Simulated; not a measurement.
The numbers below are computed, except where a source is named.
Valence configurations of Pu (all share [Rn]). Code: a radial shooting solver on a logarithmic mesh with Libxc functionals. Model: Dirac Kohn-Sham, PBE, spin-unpolarised, spherical densities, finite nucleus; open shells fill j = l - 1/2 first; Fermi nuclear charge, rms radius 5.8948 fm. Energies are relative to 5f6 7s2; eigenvalues in eV.

valence,E (eV),e(5f5/2),e(5f7/2),e(6d3/2),e(7p1/2),e(7s1/2)
5f6 7s2,0.000,-2.088,-,-,-,-3.831
5f6 6d0.5 7s1.5,1.159,-1.741,-,-1.349,-,-3.690
5f6 7s1.5 7p0.5,1.253,-2.645,-,-,-1.638,-4.177
5f5 6d1 7s2,1.634,-5.182,-,-2.401,-,-4.297
5f6 6d1 7s1,2.339,-1.467,-,-1.207,-,-3.585
5f5 7s2 7p1,2.835,-7.423,-,-,-2.320,-5.366
5f4.5 6d1.5 7s2,3.329,-6.831,-,-2.821,-,-4.484
5f4 6d2 7s2,5.653,-8.530,-,-3.235,-,-4.647
5f5 7s1 7p2,5.934,-8.418,-,-,-2.757,-5.908
5f8,7.928,-1.144,-0.308,-,-,-

NIST lists [Rn] 5f6 7s2 as the ground configuration; this level of theory agrees among the configurations tried. The energies are those of spherical spin-averaged densities, not of single terms.

Cost: 10 timed runs behind this needed 0.23 to 1.8 s of wall time each (median 0.32 s), on one thread (processor not recorded).
